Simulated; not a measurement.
C$_{3}$H$_{9}$SSi, charge +1, triplet, at a GFN2-xTB geometry of the parent state (a state made from the parent by changing its charge; the spin is typed, not shown lowest); B3LYP/6-31G.

Input for the program:
Input:
```yaml
crystal:
  periodic: [false, false, false]
  atoms:
    - {symbol: C, position_ang: [-0.65581910, 1.47443797, -1.21466416]}
    - {symbol: Si, position_ang: [-0.06314066, -0.07709093, -0.27769055]}
    - {symbol: C, position_ang: [1.51624336, -0.77988421, -1.08271036]}
    - {symbol: C, position_ang: [-1.43721760, -1.39878350, -0.23934351]}
    - {symbol: S, position_ang: [0.39453478, 0.48170308, 1.73515090]}
    - {symbol: H, position_ang: [-0.89939338, 1.23332074, -2.24460081]}
    - {symbol: H, position_ang: [-1.54195054, 1.89709658, -0.75084446]}
    - {symbol: H, position_ang: [0.11073349, 2.24341738, -1.22277179]}
    - {symbol: H, position_ang: [1.87634128, -1.65065181, -0.54318165]}
    - {symbol: H, position_ang: [1.32639151, -1.07675845, -2.10938335]}
    - {symbol: H, position_ang: [2.31359264, -0.04286782, -1.08894708]}
    - {symbol: H, position_ang: [-1.70011851, -1.71096520, -1.24515718]}
    - {symbol: H, position_ang: [-2.33442814, -1.01686300, 0.23830482]}
    - {symbol: H, position_ang: [-1.11899547, -2.27832619, 0.31214292]}
basis:
  gaussian:
    orbitals: 6-31G
hamiltonian:
  xc: b3lyp
total_charge: 1
magnetization: {spin_polarized: true, initial_magnetization: 2}
```

Problem. What does the program print? Leave out banner, timings and long lists.

Solution. 
```
Functional definition: B3LYP
949 factors; integrals over basis functions are off by at most 2.0e-4 eV
mean field evaluation 1: about -21941.9947 eV, gradient 6.1e1 eV
mean field evaluation 2: about -21904.9895 eV, gradient 8.7e1 eV
mean field evaluation 4: about -21960.6024 eV, gradient 3.5e0 eV
mean field evaluation 8: about -21960.9030 eV, gradient 2.3e-1 eV
mean field evaluation 16: about -21960.9035 eV, gradient 7.2e-5 eV
mean field -21960.90345338 eV, -807.0483162769 hartree, gradient 7.2e-5 eV, S^2 2.005848; 0 other end points of the search recorded, 0 dependent functions left out
reference -21960.90368866 eV, -807.0483249229 hartree; 29, 27 occupied and 42, 44 virtual orbitals, 949 factors
Total energy: -21960.90368866 eV, -807.0483249229 hartree
```
